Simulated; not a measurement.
Consider the ligand exchange at the Si–C bond: `N[SiH](Cl)CCl` + `C=N` → `C=N[SiH](N)Cl` + `CCl`.

Computed with an electronic-structure code on PBE0-D4/def2-TZVP structures; ΔE is electronic, products minus reactants. CCSD(T)/CBS adds triple-zeta CCSD(T) − MP2 to the extrapolated MP2 energy (def2 sets, frozen cores). This one scheme is used for every species. DFT in def2-TZVPP. Each species was taken in one conformer, which may not be the lowest.

CCSD(T)/CBS gives -0.52 eV.

**Question.** Another level gave -0.55 eV. Which?
A. CAM-B3LYP/def2-TZVPP
B. MP2/def2-TZVPP
C. PBE/def2-TZVPP
D. HF/def2-TZVPP

**Answer.** B. MP2/def2-TZVPP -0.55, PBE -0.50, CAM-B3LYP -0.59, HF/def2-TZVPP -0.67 eV.

Largest T1 diagnostic among the species: 0.012.

At CCSD(T), def2-SVP lies +0.08 eV from the extrapolated value and def2-TZVPP +0.01 eV. Leaving LDA and LC-ωPBE aside and taking each functional with its dispersion term where it has one, the values, not all of them listed here, spread over 0.11 eV, from BHLYP-D4 to revPBE-D4.

CCSD(T)/CBS has its own doubt, a few kJ/mol and more with outer-core shells, so smaller differences from it don't rank the levels.

Wall times of runs on species here (5 to 10 atoms): revPBE-D4/def2-TZVPP single point (4 runs), 1.1 to 2.3 s each; PBE0-D4/def2-TZVP vibrational analysis (4 runs), 11 s to 2.5 min each. They ran on 2 to 4 threads of Arm Neoverse V2 (where recorded). Some hosts were shared, and the program was a development build.
